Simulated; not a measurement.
Consider the formal exchange of groups at the Si–N bond: `N[SiH2]B(O)Cl` + `C=C` → `C=C[SiH2]B(O)Cl` + NH₃.

Isolated molecules relaxed with PBE0-D4/def2-TZVP; ΔE leaves out vibrations. CBS: MP2 limit from def2 TZ/QZ plus the TZ coupled-cluster correction, frozen cores. This one scheme is used for every species. Functionals use def2-TZVPP. B3LYP here is the variant with VWN-RPA as its local correlation; programs differ in this. Each species was taken in one conformer, which may not be the lowest.

`N[SiH2]B(O)Cl`:

Cartesian coordinates in Å:
```
N -0.310 0.853 -1.761
Si -0.850 0.221 -0.249
B 0.595 -0.492 0.990
O 0.297 -1.269 2.047
Cl 2.303 -0.064 0.697
H -0.045 0.201 -2.483
H 0.322 1.638 -1.759
H -1.554 1.309 0.489
H -1.819 -0.870 -0.545
H 1.062 -1.527 2.574
```

`C=C`:

```xyz
6

C     0.422   -0.072    0.505
C    -0.422    0.072   -0.505
H     0.461    0.642    1.320
H     1.108   -0.910    0.558
H    -0.461   -0.642   -1.320
H    -1.108    0.911   -0.558
```

`C=C[SiH2]B(O)Cl`:

Z-matrix (Å, degrees):
```
Si
C 1 1.863
B 1 2.031 2 112.6
H 1 1.491 2 110.2 3 -122.9
H 1 1.497 2 109.1 3 120.7
C 2 1.330 1 124.7 3 1.9
H 2 1.089 1 117.4 3 -177.8
O 3 1.347 1 124.4 2 121.0
Cl 3 1.766 1 119.8 2 -59.7
H 6 1.087 2 121.8 1 -179.7
H 6 1.086 2 122.2 1 1.0
H 8 0.962 3 113.1 1 -0.8
```

NH₃:

Z-matrix (Å, degrees):
```
N
H 1 1.013
H 1 1.013 2 107.1
H 1 1.013 2 107.1 3 -114.5
```

```json
{"level": "r2SCAN-D4", "ΔE (kJ/mol)": "42.4", "difference from CCSD(T)/CBS": "-0.6"}
{"level": "PBE0-D4", "ΔE (kJ/mol)": "39.1", "difference from CCSD(T)/CBS": "-3.9"}
{"level": "B3LYP-D4", "ΔE (kJ/mol)": "44.5", "difference from CCSD(T)/CBS": "1.5"}
{"level": "ωB97M-V", "ΔE (kJ/mol)": "44.3", "difference from CCSD(T)/CBS": "1.3"}
{"level": "B2PLYP", "ΔE (kJ/mol)": "47.9", "difference from CCSD(T)/CBS": "4.9"}
{"level": "PBE", "ΔE (kJ/mol)": "39.6", "difference from CCSD(T)/CBS": "-3.4"}
{"level": "r2SCAN", "ΔE (kJ/mol)": "43.7", "difference from CCSD(T)/CBS": "0.7"}
{"level": "PBE0", "ΔE (kJ/mol)": "42.7", "difference from CCSD(T)/CBS": "-0.3"}
{"level": "B3LYP", "ΔE (kJ/mol)": "50.6", "difference from CCSD(T)/CBS": "7.6"}
{"level": "SCS-MP2/def2-TZVPP", "ΔE (kJ/mol)": "45.2", "difference from CCSD(T)/CBS": "2.2"}
{"level": "CCSD/def2-TZVPP", "ΔE (kJ/mol)": "45.4", "difference from CCSD(T)/CBS": "2.4"}
{"level": "CCSD(T)/def2-TZVPP", "ΔE (kJ/mol)": "42.1", "difference from CCSD(T)/CBS": "-0.9"}
{"level": "MP2/def2-QZVPP", "ΔE (kJ/mol)": "42.5", "difference from CCSD(T)/CBS": "-0.5"}
{"level": "SCS-MP2/def2-QZVPP", "ΔE (kJ/mol)": "46.0", "difference from CCSD(T)/CBS": "3.0"}
{"level": "HF/CBS(def2)", "ΔE (kJ/mol)": "61.5", "difference from CCSD(T)/CBS": "18.5"}
{"level": "MP2/CBS(def2)", "ΔE (kJ/mol)": "42.8", "difference from CCSD(T)/CBS": "-0.2"}
{"level": "CCSD(T)/CBS", "ΔE (kJ/mol)": "43.0", "difference from CCSD(T)/CBS": "0"}
```

Largest T1 diagnostic among the species: 0.013.

In def2-TZVPP, CCSD(T) changes the Hartree–Fock value by −19.0 kJ/mol (the triples alone add −3.3 kJ/mol) and MP2 changes it by −19.2 kJ/mol. The D4 term adds −6.1 kJ/mol with B3LYP and −3.6 kJ/mol with PBE0; it sums over pairs of atoms, weighted by their polarisabilities, and B3LYP, whose exchange is more repulsive, gets the larger term. From PBE to PBE0 (25 % exact exchange), in def2-TZVPP and without D4, ΔE moves by +3.1 kJ/mol.

CCSD(T)/CBS has its own doubt, a few kJ/mol and more with outer-core shells, so smaller differences from it don't rank the levels.

Wall-clock times of runs on species here (4 to 12 atoms): B97M-V/def2-TZVPP single point (2 runs), 1.2 to 1.6 s each on 2 threads; B3LYP-D4/def2-TZVPP single point (4 runs), 0.83 to 8 s each on 2 to 4 threads; CCSD(T)/def2-QZVPP single point (2 runs), 7 to 10 s each on 2 threads, plus one NVIDIA H100 GPU for one of the runs; wB97M-V/def2-TZVPP single point (4 runs), 1.9 to 18 s each on 2 to 4 threads; MP2/def2-QZVPP single point (2 runs), 29 to 45 s each on 4 threads; CCSD(T)/def2-TZVPP single point (4 runs), 1.6 s to 6.2 min each on 2 to 4 threads. They ran on various AMD EPYC and Arm Neoverse processors. The hosts and some GPUs were shared with other jobs. The program was a development build.
